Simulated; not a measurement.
Computed with an electronic-structure code on PBE0-D4/def2-TZVP structures; ΔE is electronic, products minus reactants. CCSD(T)/CBS adds triple-zeta CCSD(T) − MP2 to the extrapolated MP2 energy (def2 sets, frozen cores). Functionals use def2-TZVPP. B3LYP here is the variant with VWN-RPA as its local correlation; programs differ in this. For Ge outer-core shells are correlated without core-valence functions, which leaves a few kJ/mol of doubt a bond. Scalar relativity is left out up to krypton. Each species was taken in one conformer, which may not be the lowest.

`CC[O][GeH]([CH3])[F]` + `N[SiH](F)Cl` → `CC[O][GeH]([F])[F]` + `C[SiH](N)Cl`  (redistribution)

| level | ΔE (kcal/mol) | difference from CCSD(T)/CBS |
| --- | --- | --- |
| PBE-D4 | 16.5 | -2.9 |
| r2SCAN-D4 | 17.4 | -2.0 |
| PBE0-D4 | 17.3 | -2.1 |
| B3LYP-D4 | 17.9 | -1.5 |
| ωB97X-V | 17.4 | -2.0 |
| ωB97M-V | 18.0 | -1.4 |
| B2PLYP | 18.1 | -1.3 |
| PBE | 16.7 | -2.7 |
| r2SCAN | 17.4 | -2.0 |
| PBE0 | 17.4 | -2.0 |
| B3LYP | 18.1 | -1.3 |
| HF/def2-TZVPP | 17.9 | -1.5 |
| MP2/def2-TZVPP | 18.5 | -0.9 |
| SCS-MP2/def2-TZVPP | 18.1 | -1.3 |
| CCSD/def2-TZVPP | 18.5 | -0.9 |
| CCSD(T)/def2-TZVPP | 18.2 | -1.2 |
| HF/def2-QZVPP | 17.8 | -1.6 |
| MP2/def2-QZVPP | 19.1 | -0.3 |
| SCS-MP2/def2-QZVPP | 18.5 | -0.9 |
| HF/CBS(def2) | 17.8 | -1.6 |
| MP2/CBS(def2) | 19.6 | 0.2 |
| CCSD/CBS(def2) | 19.6 | 0.2 |
| CCSD(T)/CBS | 19.4 | 0 |

Largest T1 diagnostic among the species: 0.012.

CCSD(T)/CBS has its own doubt, a few kJ/mol and more with outer-core shells, so smaller differences from it don't rank the levels.

Wall-clock times of runs on species here (7 to 15 atoms): PBE-D4/def2-TZVPP single point (4 runs), 2.4 to 17 s each on 2 threads, plus one NVIDIA H100 GPU for 2 of the runs; PBE0-D4/def2-TZVP vibrational analysis (3 runs), 95 s to 2.6 min each on 2 threads, plus one NVIDIA H100 GPU for 2 of the runs. The processor was AMD EPYC 7R13 (where recorded). Some hosts and some GPUs were shared, and the program was a development build.
